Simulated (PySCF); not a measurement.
[At2]− at several levels of theory

Computed with PySCF 2.14.0 (density fitting, no spin-orbit coupling) at the geometry relaxed with B3LYP:

```xyz
2
[At2]− (doublet)
At    0.0000    0.0000    1.7561
At    0.0000    0.0000   -1.7561
```

```tsv
level	basis	state	HOMO (eV)	gap (eV)	charge on At1 (e)	dipole about the centre of mass (D)	largest force component (eV/Å)
B3LYP	At def2-SVP with ECP60	doublet	-1.14	1.85	-0.50	0.00	0.01
r2SCAN	the same	doublet	-0.78	1.07	-0.50	0.00	0.08
TPSSh	the same	doublet	-0.91	1.35	-0.50	0.00	0.10
PBE	the same	doublet	-0.38	0.63	-0.50	0.00	0.05
B3LYP	At def2-TZVP with ECP60	doublet	-1.49	1.82	-0.50	0.00	0.06
```

HOMO and gap are taken over both spins. Charges are Mulliken's, which hang on the basis. The relaxation used the grid (50, 194), these runs (75, 302) or, all-electron (x2c bases, spin-free X2C Hamiltonian), (99, 590).

Problem. What does HF with At def2-SVP with ECP60 give here?

Solution. state doublet, HOMO (eV) -3.81, gap (eV) 7.55, charge on At1 (e) -0.50, dipole about the centre of mass (D) 0.00, largest force component (eV/Å) 0.10. Time: 0.8 s on 2 threads of Arm Neoverse V2, with other jobs on the host, from an already converged density.

Open shells may have lower solutions than the one found.
